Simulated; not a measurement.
`CC(C)CCSCCC(C)C`, charge 0, multiplicity 1.

Question: Give a relaxed structure at PBE0-D4/def2-TZVP. (An estimate is asked.)

Answer: Computed: 
Z-matrix (Å, degrees):
```
C
C 1 1.523
H 1 1.093 2 111.6
H 1 1.093 2 110.9 3 -119.4
H 1 1.094 2 111.4 3 120.6
C 2 1.532 1 112.5 3 -67.9
C 2 1.523 1 111.1 3 59.1
H 2 1.097 1 107.4 3 176.2
C 6 1.519 2 114.9 1 63.1
H 6 1.095 2 108.3 1 -59.0
H 6 1.095 2 109.3 1 -174.6
H 7 1.094 2 111.6 1 -59.1
H 7 1.093 2 110.8 1 60.3
H 7 1.093 2 111.4 1 -179.6
S 9 1.806 6 115.3 2 175.5
H 9 1.093 6 111.4 2 -60.7
H 9 1.093 6 110.8 2 58.3
C 15 1.811 9 101.9 6 65.7
C 18 1.520 15 114.4 9 -98.8
H 18 1.095 15 107.8 9 25.3
H 18 1.092 15 105.7 9 139.1
C 19 1.527 18 114.2 15 176.7
H 19 1.097 18 109.0 15 -60.7
H 19 1.094 18 109.1 15 54.3
C 22 1.523 19 112.4 18 62.7
C 22 1.522 19 110.1 18 -173.6
H 22 1.099 19 107.7 18 -56.1
H 25 1.092 22 112.3 19 -61.4
H 25 1.093 22 110.9 19 178.3
H 25 1.095 22 110.5 19 59.0
H 26 1.093 22 111.3 19 177.8
H 26 1.093 22 111.4 19 57.1
H 26 1.095 22 110.6 19 -62.6
```
This is one stationary point; other conformers may exist.

Wall-clock time of a run on this molecule (33 atoms): PBE0-D4/def2-TZVP relaxation, 21 s. It ran on one NVIDIA H100 GPU, with 11 threads of AMD EPYC 7R13. The host was shared with other jobs. The program was a development build.
